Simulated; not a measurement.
Consider the cleavage of the Si–Al bond: `C#C[SiH2][AlH2]` + H₂S → `C#C[SiH2]S` + `[AlH3]`.

Isolated molecules relaxed with PBE0-D4/def2-TZVP; ΔE leaves out vibrations. CBS: MP2 limit from def2 TZ/QZ plus the TZ coupled-cluster correction, frozen cores. This one scheme is used for every species. Functionals use def2-TZVPP. Each species was taken in one conformer, which may not be the lowest.

```csv
species,LC-ωPBE energy (Eh)
`C#C[SiH2][AlH2]`,-610.85594
H₂S,-399.29385
`C#C[SiH2]S`,-766.04670
`[AlH3]`,-244.12069
```

**Question.** Work out ΔE.

**Answer.** ΔE = (-766.04670) + (-244.12069) − (-610.85594) − (-399.29385) = -0.01760 Eh = -46.2 kJ/mol. CCSD(T)/CBS gives -50.2 kJ/mol.

**Question.** What do rigid-rotor, harmonic-oscillator terms from PBE0-D4/def2-TZVP frequencies (298.15 K, 1 bar) make of the CCSD(T)/CBS value? (Estimate.)

**Answer.** The program gave: ΔZPE = -0.2 kJ/mol, ΔH = -52.5 kJ/mol, ΔS = -23 J/(mol·K), ΔG = -45.8 kJ/mol.

Largest T1 diagnostic among the species: 0.013.

At CCSD(T), def2-SVP lies +7.5 kJ/mol from the extrapolated value and def2-TZVPP +2.8 kJ/mol. From PBE to PBE0 (25 % exact exchange), in def2-TZVPP and without D4, ΔE moves by −4.5 kJ/mol. Leaving LDA and LC-ωPBE aside and taking each functional with its dispersion term where it has one, the values, not all of them listed here, spread over 21.5 kJ/mol, from B97M-V to PBE-D4.

Wall times of runs on species here (3 to 9 atoms): CCSD(T)/def2-SVP single point (4 runs), 0.15 to 4.3 s each; PBE0-D4/def2-TZVPP single point (4 runs), 0.25 to 6.5 s each; PBE0-D4/def2-TZVP relaxation (4 runs), 0.6 s to 2.5 min each; PBE0-D4/def2-TZVP vibrational analysis (4 runs), 2.9 s to 4.1 min each. They ran on 2 threads of Arm Neoverse N1 or Arm Neoverse V1 (where recorded). Some hosts were shared with other jobs. The program was a development build.
